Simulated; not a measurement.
Starting geometry of a relaxation: Ge2H6O2 (intended: SMILES [OH][GeH]([OH])[GeH3]), bond O1-Ge2 stretched by 0.5 A.

```xyz
10

O     -1.5904    -1.4031    -1.4206
Ge    -0.7221    -0.0340     0.1949
O     -1.2713     1.6449    -0.0869
Ge     1.6681    -0.1156     0.1059
H     -2.5705    -1.3529    -1.2881
H     -1.2029    -0.5091     1.5899
H     -0.8568     2.1676     0.6449
H      2.1471     0.3562    -1.2907
H      2.1437    -1.5699     0.3536
H      2.2551     0.8159     1.1969
```
Charge 0, spin multiplicity 1.

Calculation: PBE-D3(BJ)/def2-TZVP, restricted.

After 28 energy evaluations the energy has fallen by 139.1 kJ/mol and the intended bonds are there. Against the start: Newly counted as bonds: O1–Ge2 (2.29 → 1.80 Å). The end point (C1): minimum.

Final geometry:
```xyz
10

O     -1.3206    -1.1523    -1.0281
Ge    -0.6699    -0.0484     0.2407
O     -1.1927     1.6342    -0.1829
Ge     1.7457    -0.2428     0.0339
H     -2.2623    -0.9705    -1.1909
H     -1.3098    -0.3796     1.6285
H     -1.7652     1.9972     0.5130
H      2.1813     0.2721    -1.3538
H      2.1742    -1.7175     0.2039
H      2.4193     0.6076     1.1356
```

Bonds are judged by distance (1.2 times the sum of covalent radii, 1.32 for bridging hydrogen, 1.5 where pieces are held stiffly; atoms across a flat four-ring of two O, N, S or halogen bridges, and doubly bridged s-block atoms, are not joined).
